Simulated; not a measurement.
Consider the formal exchange of groups at the Si–O bond: `NBO[SiH3]` + `FCC(F)Br` → `FC([SiH3])Br` + `NBOCF`.

Gas-phase electronic energies from the program, PBE0-D4/def2-TZVP geometries. CBS: MP2 limit from def2 TZ/QZ plus the TZ coupled-cluster correction, frozen cores. DFT in def2-TZVPP. B3LYP here is the variant with VWN-RPA as its local correlation; programs differ in this. For Br outer-core shells are correlated without core-valence functions, which leaves a few kJ/mol of doubt a bond. Scalar relativity is left out up to krypton. One conformer a species, not always the lowest.

```
             level  ΔE (kJ/mol)  difference from CCSD(T)/CBS
            PBE-D4        112.7                        -20.2
         r2SCAN-D4        127.0                         -5.9
           PBE0-D4        121.6                        -11.3
          B3LYP-D4        126.5                         -6.4
           ωB97X-V        126.9                         -6.0
           ωB97M-V        128.2                         -4.7
            B2PLYP        131.3                         -1.6
               PBE        112.8                        -20.1
            r2SCAN        126.9                         -6.0
              PBE0        121.7                        -11.2
             B3LYP        126.8                         -6.1
     HF/def2-TZVPP        144.7                         11.8
    MP2/def2-TZVPP        137.4                          4.5
SCS-MP2/def2-TZVPP        137.6                          4.7
   CCSD/def2-TZVPP        134.6                          1.7
CCSD(T)/def2-TZVPP        131.6                         -1.3
     HF/def2-QZVPP        146.0                         13.1
    MP2/def2-QZVPP        138.6                          5.7
SCS-MP2/def2-QZVPP        138.8                          5.9
      HF/CBS(def2)        146.2                         13.3
     MP2/CBS(def2)        138.7                          5.8
    CCSD/CBS(def2)        135.9                          3.0
       CCSD(T)/CBS        132.9                            0
```

Largest T1 diagnostic among the species: 0.012.

In def2-TZVPP, CCSD(T) changes the Hartree–Fock value by −13.2 kJ/mol (the triples alone add −3.0 kJ/mol) and MP2 changes it by −7.3 kJ/mol. From PBE to PBE0 (25 % exact exchange), in def2-TZVPP and without D4, ΔE moves by +8.9 kJ/mol.

CCSD(T)/CBS has its own doubt, a few kJ/mol and more with outer-core shells, so smaller differences from it don't rank the levels.

Wall times of runs on species here (8 to 10 atoms): PBE-D4/def2-TZVPP single point (4 runs), 1.6 to 2.2 s each on 2 to 4 threads; B3LYP-D4/def2-TZVPP single point (4 runs), 2.4 to 3.8 s each on 2 to 4 threads; wB97X-V/def2-TZVPP single point (4 runs), 4.3 to 6.5 s each on 2 to 4 threads; wB97M-V/def2-TZVPP single point (4 runs), 6.5 to 9 s each on 2 to 4 threads; PBE0-D4/def2-TZVP relaxation (4 runs), 19 to 36 s each on 2 to 4 threads; PBE0-D4/def2-TZVP vibrational analysis, 96 s on 2 threads. They ran on various AMD EPYC and Arm Neoverse processors. The hosts were shared, and the program was a development build.
